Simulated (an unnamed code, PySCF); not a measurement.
Constitutional and geometric isomers with formula CH7B2N. Gas-phase values, no solvent. One relaxed conformer stands for each flexible species; it need not be the lowest. Strings in code marks are SMILES. Quantity: electronic energy of isomers of CH7B2N relative to `BNBC` (H–B–N–B torsion 0°, B–N–B–C torsion 180°). Level 1: PBE-D3(BJ)/def2-TZVP // B3LYP-D3(BJ)/def2-TZVP (PySCF). Level 2: frozen-core CCSD(T)/cc-pVTZ // B3LYP-D3(BJ)/def2-TZVP (unnamed code).

```
case                                                    level 1 (kcal/mol)  level 2 (kcal/mol)
------------------------------------------------------  ------------------  ------------------
`BCBN`                                                                20.6                22.4
`BN(B)C` (H–B–N–C torsion -180°, C–N–B–H torsion 180°)                20.6            withheld
`BCNB`                                                                42.2                44.2
`BC(B)N`                                                              72.6                77.2
`BBCN`                                                                80.8                85.6
```

Task: Fit level 2 = a + b·x to the 4 complete rows by least squares, with x = level 1 in kcal/mol. Give a, b and the rms residual, and predict the withheld value.

Result: Means of the 4 rows: x̄ = 54.05, ȳ = 57.35 kcal/mol. Σ(x − x̄)² = 2319 and Σ(x − x̄)(y − ȳ) = 2448.8, so b = 1.056 and a = ȳ − b·x̄ = 0.27 kcal/mol. The rms residual is 0.39 kcal/mol. At x = 20.6 the line gives 22.0 kcal/mol. The run for `BN(B)C` (H–B–N–C torsion -180°, C–N–B–H torsion 180°) gave 19.8 kcal/mol, so the line is off by 2.2 kcal/mol, more than twice the rms residual.

Codes: unnamed code, PySCF.
